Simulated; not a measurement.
The holmium ion Ho+, configuration [Kr] 4d10 4f11.5 5s1.5 5p6 6s1 (fractional occupations, a model configuration). All-electron calculation, Dirac Kohn-Sham, HCTH/407, spin-unpolarised, spherical densities, point nucleus; open shells are shared between the two j in proportion to 2j + 1. Program: a radial shooting solver on a logarithmic mesh with Libxc functionals.

Normalised radial functions P(r) = r R(r) (large component), r in bohr:

r          4f7/2
0.00299   0.0000
0.004755  0.0000
0.007562  0.0000
0.01193   0.0001
0.01898   0.0004
0.03018   0.0021
0.04762   0.0099
0.07573   0.0424
0.1204    0.1499
0.1916    0.4114
0.3022    0.8066
0.4807    1.0824
0.7645    0.9627
1.206     0.6153
1.918     0.2955
3.051     0.1068
4.852     0.0270
7.656     0.0037
12.18     0.0001

4f7/2: eigenvalue -9.137 eV, 0 radial nodes, <r> = 0.865 bohr, 90 % of the charge inside 1.53 bohr.

Cost: the calculation behind this took 0.11 s of wall time on one thread (processor not recorded).
